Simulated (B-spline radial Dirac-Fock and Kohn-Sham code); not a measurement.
The M4-N67N67 Auger spectrum of Rf³⁺

System: Rf³⁺, [Rn] 5f14 7s1 (predicted ground configuration).

These are calculated numbers from a radial B-spline solver; the model is multi-electron Dirac-Fock with separately optimised hole states, Breit and Lamb-shift corrections added in first order. The two-hole levels come from diagonalising the Coulomb interaction among the jj configurations; intensities are independent-particle Coulomb rates. Kinetic energies are from the vacuum level. Correlation and solid-state effects are left out. Open outer shells are spectators and are not coupled to the holes.

```
kinetic energy (eV)  J  leading jj holes (weight)  leading LS term (weight)  intensity (%)
             3799.2  0                N6N6 (0.97)                ¹S0 (0.60)            0.8
             3813.8  2                N6N6 (0.97)                ¹D2 (0.45)            4.5
             3819.7  4                N6N6 (1.00)                ³H4 (0.69)           20.6
             3830.9  1                N6N7 (1.00)                ³P1 (1.00)            0.5
             3833.0  6                N6N7 (0.98)                ¹I6 (0.93)           50.9
             3834.8  2                N6N7 (0.96)                ³P2 (0.57)            0.8
             3840.9  3                N6N7 (1.00)                ³F3 (1.00)            2.6
             3841.4  4                N6N7 (1.00)                ¹G4 (0.37)            7.4
             3843.7  5                N6N7 (1.00)                ³H5 (1.00)           11.1
             3846.0  0                N7N7 (0.97)                ³P0 (0.60)            0.0
             3857.1  2                N7N7 (0.98)                ¹D2 (0.53)            0.4
             3863.8  4                N7N7 (1.00)                ³F4 (0.60)            0.2
             3865.5  6                N7N7 (0.98)                ³H6 (0.93)            0.1
```

The strongest line, by its leading LS label ¹I6, lies at 3833.0 eV. The mean weight of the leading component is 0.99 in jj and 0.71 in LS coupling, so jj labels describe these levels better.
